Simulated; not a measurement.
Values are calculated unless marked as measured or tabulated.
Sr4+, configuration [Ar] 3d10 4s2 4p4. Code: a radial shooting solver on a logarithmic mesh with Libxc functionals. Model: scalar-relativistic Kohn-Sham, XLYP, spin-unpolarised, spherical densities, point nucleus.

Normalised radial functions P(r) = r R(r), r in bohr:

| r | 3s | 3p |
|---|---|---|
| 0.003283 | 0.1935 | 0.0077 |
| 0.004819 | 0.2629 | 0.0155 |
| 0.007132 | 0.3479 | 0.0313 |
| 0.01056 | 0.4372 | 0.0625 |
| 0.0155 | 0.5037 | 0.1198 |
| 0.02293 | 0.5006 | 0.2232 |
| 0.03394 | 0.3527 | 0.3889 |
| 0.04983 | 0.0087 | 0.6058 |
| 0.07375 | -0.4962 | 0.8073 |
| 0.1091 | -0.8666 | 0.7944 |
| 0.1602 | -0.6341 | 0.3339 |
| 0.2371 | 0.3718 | -0.5894 |
| 0.3509 | 1.4207 | -1.4128 |
| 0.5152 | 1.5028 | -1.4476 |
| 0.7625 | 0.7710 | -0.8045 |
| 1.128 | 0.1806 | -0.2252 |
| 1.657 | 0.0163 | -0.0272 |
| 2.452 | 0.0003 | -0.0009 |
| 3.629 | 0.0000 | 0.0000 |

3s: eigenvalue -381.23 eV, 2 radial nodes at r = 0.0502, 0.210 bohr, <r> = 0.492 bohr, 90 % of the charge inside 0.729 bohr. 3p: eigenvalue -303.68 eV, 1 radial node at r = 0.188 bohr, <r> = 0.498 bohr, 90 % of the charge inside 0.756 bohr.

Cost: the calculation behind this took 0.11 s on one thread (processor not recorded).
